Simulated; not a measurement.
CoH(CO)4 (C4HCoO4). The state is a singlet with charge 0. Geometry r2SCAN-D4/def2-SVP, basis def2-TZVP.

```xyz
10

Co   -0.059   -0.019   -0.025
H    -1.365   -0.438   -0.564
C     1.523    0.489    0.630
O     2.537    0.815    1.050
C     0.171   -1.780   -0.035
O     0.261   -2.924   -0.065
C    -1.130    0.653    1.223
O    -1.872    1.063    1.996
C    -0.017    0.814   -1.593
O    -0.048    1.327   -2.618
```

| run | HOMO (eV) | LUMO (eV) |
| --- | --- | --- |
| A | -7.89 | -1.01 |
| B | -6.73 | -2.35 |
| C | -9.00 | 0.13 |
| D | -7.72 | -1.09 |
| E | -9.88 | 1.25 |
| F | -6.53 | -2.47 |

Q: The runs used CAM-B3LYP, PBE, PBE0, r2SCAN, r2SCAN0, ωB97M-V. Estimate which is which.

A: A r2SCAN0 (25 % exact exchange); B r2SCAN (0 % exact exchange); C CAM-B3LYP (range-separated); D PBE0 (25 % exact exchange); E ωB97M-V (range-separated); F PBE (0 % exact exchange). Exact exchange lowers occupied and raises empty levels; among semilocal functionals meta-GGAs tend to open the gap a little, and such runs are hard to tell apart. The gap grows from 4.07 eV (PBE) to 11.13 eV (ωB97M-V).

Cost: 6 timed runs behind this (inputs of 10 atoms) took 3.9 to 19 s of wall time each (median 8.8 s), on 4 threads of Arm Neoverse V2. Among them: r2SCAN-D4/def2-TZVP single point, 9 s; wB97M-V/def2-TZVP single point, 19 s. The times give a sense of scale, and aren't a controlled comparison. The hosts were shared with other jobs. The program was a development build.
